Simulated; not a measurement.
A set of 12 reactions (ligand exchange), with CCSD(T)/CBS values in kJ/mol:

| reaction | ΔE |
| --- | --- |
| `O=C=[N][Sn]([F])([F])[F]` + NH₃ → `[NH2][Sn]([F])([F])[F]` + `N=C=O` | 23.2 |
| `C[SiH](Cl)C#C[Si](F)(F)Cl` + HI → `C[SiH](Cl)I` + `C#C[Si](F)(F)Cl` | -53.1 |
| `[SiH3][AlH][Cl]` + `[OH][GeH2][O][SiH3]` → `[SiH3][O][GeH2][O][SiH3]` + `[AlH2][Cl]` | -93.3 |
| `[CH3][SnH2][SiH2]F` + HCl → `[CH3][SnH2][Cl]` + `F[SiH3]` | -83.9 |
| `BCBCl` + NH₃ → `BCBN` + HCl | -37.5 |
| `N[Si](O)(Cl)Cl` + H–F → `N[Si](F)(Cl)Cl` + H₂O | -36.7 |
| `C[SiH2]N[SiH2]O` + `O[SiH](Cl)Cl` → `O[SiH2]O[SiH](Cl)Cl` + `C[SiH2]N` | -50.4 |
| `[Cl][InH][Cl]` + `CC(C)N` → `CC(C)[NH][InH][Cl]` + HCl | 91.2 |
| `CO[SiH2]N[SiH2]O` + HCl → `O[SiH2]N[SiH2]Cl` + CH₃OH | -2.8 |
| `O[SiH2][AlH][Cl]` + `C[SiH](O)F` → `C[SiH](F)O[SiH2]O` + `[AlH2][Cl]` | -139.4 |
| `[F][GeH2][O][SiH3]` + `CB(O)S` → `CB(S)O[SiH3]` + `[OH][GeH2][F]` | 14.1 |
| `O[Si]([SiH3])(Cl)Cl` + H–F → `O[Si](F)(Cl)Cl` + SiH₄ | -142.9 |

Program: an electronic-structure code. Geometries: PBE0-D4/def2-TZVP. ΔE: electronic, gas phase. CBS: MP2 limit from def2 TZ/QZ plus the TZ coupled-cluster correction, frozen cores. This one scheme is used for every species. DFT in def2-TZVPP. B3LYP here is the variant with VWN-RPA as its local correlation; programs differ in this. def2 core potentials past Kr. For Ge, I, In, Sn outer-core shells are correlated without core-valence functions, which leaves a few kJ/mol of doubt a bond. Scalar relativity is left out up to krypton. Each species was taken in one conformer, which may not be the lowest.

(1) Give the mean, mean absolute and largest difference (level minus CCSD(T)/CBS, kJ/mol) for: r2SCAN-D4, B3LYP-D4, ωB97X-V, B2PLYP, r2SCAN, PBE0, B3LYP, HF/def2-TZVPP, MP2/def2-TZVPP, CCSD/def2-TZVPP, HF/def2-QZVPP, HF/CBS(def2), MP2/CBS(def2), CCSD/CBS(def2). (An estimate is asked.)

The largest T1 diagnostic in the set is 0.018, for `N=C=O` (customary mark 0.02).

CCSD(T)/CBS is a level of theory with its own doubt, and the functionals carry their triple-zeta basis error, so these figures describe this set and don't rank the functionals.

Answers

(1) The program gave:
| level | mean | mean absolute | largest |
| --- | --- | --- | --- |
| r2SCAN-D4 | 1.6 | 3.7 | 10.5 |
| B3LYP-D4 | 0.3 | 3.0 | 8.9 |
| ωB97X-V | 0.7 | 2.5 | 10.7 |
| B2PLYP | -0.9 | 4.0 | 10.9 |
| r2SCAN | 1.5 | 4.4 | 12.6 |
| PBE0 | 5.5 | 8.5 | 22.2 |
| B3LYP | 0.2 | 6.0 | 18.9 |
| HF/def2-TZVPP | -5.4 | 16.4 | 41.4 |
| MP2/def2-TZVPP | -1.3 | 3.3 | -8.4 |
| CCSD/def2-TZVPP | 0.3 | 3.5 | 9.9 |
| HF/def2-QZVPP | -6.3 | 17.4 | 41.0 |
| HF/CBS(def2) | -6.4 | 17.6 | 41.0 |
| MP2/CBS(def2) | -2.5 | 3.5 | -8.8 |
| CCSD/CBS(def2) | -0.9 | 2.0 | 5.2 |

Wall times of runs on species here (2 to 15 atoms): PBE0-D4/def2-TZVPP single point (42 runs), 0.15 to 12 s each on 2 to 8 threads, plus one NVIDIA H100 GPU for 6 of the runs; wB97X-V/def2-TZVPP single point (42 runs), 0.4 to 15 s each on 2 to 8 threads, plus one NVIDIA H100 GPU for 6 of the runs; MP2/def2-QZVPP single point (29 runs), 3.9 to 28 s each on 2 to 8 threads, plus one NVIDIA H100 GPU for 6 of the runs; PBE0-D4/def2-TZVP vibrational analysis (32 runs), 0.8 s to 3.1 min each on 2 to 8 threads, plus one NVIDIA H100 GPU for one of the runs. They ran on various AMD EPYC, Arm Neoverse and Intel Xeon processors (where recorded). Some hosts and some GPUs were shared, so the times are rough. The program was a development build.
